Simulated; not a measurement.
Gas-phase electronic energies from the program, PBE0-D4/def2-TZVP geometries. CBS: MP2 limit from def2 TZ/QZ plus the TZ coupled-cluster correction, frozen cores. DFT in def2-TZVPP. B3LYP here is the variant with VWN-RPA as its local correlation; programs differ in this. HSE06 is defined as in plane-wave codes. Each species was taken in one conformer, which may not be the lowest.

Consider the formal exchange of groups at a B–C bond: `C#CB(O)F` + `OC([SiH3])Cl` → `OB(F)[SiH3]` + `C#CC(O)Cl`.

| level | ΔE (kJ/mol) |
| --- | --- |
| B3LYP-D4 | 75.9 |
| B3LYP | 74.5 |
| HSE06 | 67.8 |
| CCSD/def2-SVP | 73.7 |
| MP2/def2-QZVPP | 81.9 |
| HF/CBS(def2) | 87.4 |
| MP2/CBS(def2) | 83.2 |
| CCSD/CBS(def2) | 81.0 |

(1) What does CCSD(T)/CBS give? (An estimate is asked.)

(2) What do rigid-rotor, harmonic-oscillator terms from PBE0-D4/def2-TZVP frequencies (298.15 K, 1 bar) make of the CCSD(T)/CBS value? (Estimate.)

Largest T1 diagnostic among the species: 0.014.

## Answers

(1) The calculation gave: +79.5 kJ/mol. The listed levels differ from it by -3.6, -5.0, -11.7, -5.8, 2.4, 7.9, 3.7, 1.5 kJ/mol.

(2) The calculation gave: ΔZPE = -0.3 kJ/mol, ΔH = +79.6 kJ/mol, ΔS = 6 J/(mol·K), ΔG = +77.8 kJ/mol.

From BLYP to BHLYP (50 % exact exchange), in def2-TZVPP and without D4, ΔE moves by +8.9 kJ/mol. In def2-TZVPP, CCSD(T) changes the Hartree–Fock value by −10.7 kJ/mol (the triples alone add −1.5 kJ/mol) and MP2 changes it by −6.9 kJ/mol. Leaving LDA and LC-ωPBE aside and taking each functional with its dispersion term where it has one, the values, not all of them listed here, spread over 17.7 kJ/mol, from PBE-D4 to BHLYP-D4. LDA lies −3.0 kJ/mol from PBE without D4.

CCSD(T)/CBS has its own doubt, a few kJ/mol and more with outer-core shells, so smaller differences from it don't rank the levels.

Wall-clock times of runs on species here (7 to 9 atoms): LC-wPBE/def2-TZVPP single point (4 runs), 1.9 to 3.2 s each; BHLYP-D4/def2-TZVPP single point (4 runs), 2 to 3.9 s each; CCSD(T)/def2-SVP single point (4 runs), 2.2 to 4.2 s each; B3LYP-D4/def2-TZVPP single point (4 runs), 2.7 to 6 s each; PBE0-D4/def2-TZVP relaxation (4 runs), 21 to 52 s each; PBE0-D4/def2-TZVP vibrational analysis (4 runs), 69 s to 2.4 min each. They ran on 2 threads of Arm Neoverse V2 or Intel Xeon Platinum 8488C. The hosts were shared, so the times are rough. The program was a development build.
